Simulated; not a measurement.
Results of a calculation; reference values are marked as such.
Tl+, configuration [Xe] 4f14 5d9 6s2 6p1 (not the ground configuration).

Code: a radial shooting solver on a logarithmic mesh with Libxc functionals. Model: Dirac Kohn-Sham, AM05, spin-unpolarised, spherical densities, point nucleus; open shells fill j = l - 1/2 first.

Energy parts (hartree):
total: -20277.5729
kinetic: 23502.3896
electron-nucleus: -51224.0290
Hartree: 7814.8522
exchange-correlation: -370.7857

Orbitals (lengths in bohr, moments of r in powers of bohr):
orbital  occ.  eigenvalue (hartree)   <1/r>      <r>
1s1/2       2             -3139.852   99.48  0.01632
2s1/2       2             -559.0074   24.54  0.06808
2p1/2       2             -536.6214   24.48  0.05591
2p3/2       4             -460.7906   19.68  0.06470
3s1/2       2             -133.7545   8.999   0.1771
3p1/2       2             -123.6686   8.909   0.1675
3p3/2       4             -106.8121   7.654   0.1836
3d3/2       4             -90.17538   7.556   0.1595
3d5/2       6             -86.57331   7.275   0.1644
4s1/2       2             -30.18554   3.819   0.3917
4p1/2       2             -25.84581   3.709   0.3932
4p3/2       4             -21.73946   3.272   0.4278
4d3/2       4             -14.65919   3.075   0.4335
4d5/2       6             -13.89299   2.976   0.4447
5s1/2       2              -5.25970   1.577   0.8756
4f5/2       6              -4.74205   2.626   0.4643
4f7/2       8              -4.57283   2.587   0.4708
5p1/2       2              -3.79589   1.454   0.9379
5p3/2       4              -3.04057   1.294    1.031
5d3/2       4              -1.03651  0.9982    1.319
5d5/2       5              -0.95046  0.9598    1.368
6s1/2       2              -0.67658  0.5582    2.299
6p1/2       1              -0.39507  0.4496    2.823
6p3/2       0              -0.33045  0.3975    3.161

The highest occupied level is 6p1/2 at -10.750 eV. The density falls to 0.001 e/bohr^3 at r = 4.19 bohr. Summed over all electrons, <r^2> = 56.62 bohr^2, which gives a Langevin (diamagnetic) susceptibility term of -44.8 x 10^-6 cm^3/mol.

Time and hardware: the run behind this needed 0.21 s of wall time on one thread (processor not recorded).
